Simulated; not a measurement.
Reactions of C$_{2}$H$_{3}$AlF$_{2}$ (`FC(F)=[CH][AlH2]`).

Computed with an electronic-structure code on PBE0-D4/def2-TZVP structures; ΔE is electronic, products minus reactants. CCSD(T)/CBS is the MP2 limit (def2-TZVPP, def2-QZVPP) plus CCSD(T) − MP2 in def2-TZVPP, frozen cores. This one scheme is used for every species, atoms too. Double bonds are as drawn, so ΔE can hold a change between cis and trans. DFT in def2-TZVPP. No spin–orbit coupling; open shells (•) take unrestricted orbitals. Spin–orbit coupling would lower the free atoms: a little for Al, C, F. For Ge outer-core shells are correlated without core-valence functions, so the limit isn't a true one: a few kJ/mol of doubt a bond, and 10 to 20 or more in all where bonds break to atoms. Scalar relativity is left out up to krypton. Each species was taken in one conformer, which may not be the lowest.

```tsv
reaction	B2PLYP (kJ/mol)	ωB97M-V (kJ/mol)
`FC(F)=[CH][AlH2]` + `NCS` → `[AlH2][NH]CS` + `C=C(F)F`	-80	-76
`FC(F)=[CH][AlH2]` + H₂O → `OC=C(F)F` + `[AlH3]`	135	134
`FC(F)=[CH][AlH2]` + `C[NH][AlH2]` → `C[N]([AlH2])[AlH2]` + `C=C(F)F`	-53	-53
`FC(F)=[CH][AlH2]` + `OB[SiH3]` → `OB[SiH2][AlH2]` + `C=C(F)F`	23	25
`FC(F)=[CH][AlH2]` + H₂ → `F/C=[CH]/[AlH2]` + H–F	-70	-63
`FC(F)=[CH][AlH2]` → Al• + 2 C• + 2 F• + 3 H•	2872	2917
`FC(F)=[CH][AlH2]` + `O=[CH][GeH2][Cl]` → `O=[CH][GeH2][AlH2]` + `FC(F)=CCl`	159	160
`FC(F)=[CH][AlH2]` → `C=[CH][Al]([F])[F]`	-488	-470
`FC(F)=[CH][AlH2]` → `F/C=[C](\F)[AlH2]`	52	54
`FC(F)=[CH][AlH2]` + H₂ → `C=C(F)F` + `[AlH3]`	11	14
```

**Question.** Give the CCSD(T)/CBS values in the same order. (Best estimate.)

**Answer.** Computed: -78, 141, -56, 18, -80, 2898, 153, -501, 49, 14 kJ/mol.

Largest T1 diagnostic: 0.018, for Al•.

Wall times of runs on species here (2 to 11 atoms): CCSD(T)/def2-QZVPP single point (4 runs), 0.15 to 4.9 s each on 2 threads; B97M-V/def2-TZVPP single point (19 runs), 0.15 to 16 s each on 2 to 4 threads; PBE0-D4/def2-TZVP relaxation (19 runs), 0.15 to 76 s each on 2 to 4 threads; PBE0-D4/def2-TZVP vibrational analysis (19 runs), 0.15 s to 3.5 min each on 2 to 4 threads. They ran on various AMD EPYC, Arm Neoverse and Intel Xeon processors (where recorded). Some hosts were shared, so the times are rough. The program was a development build.
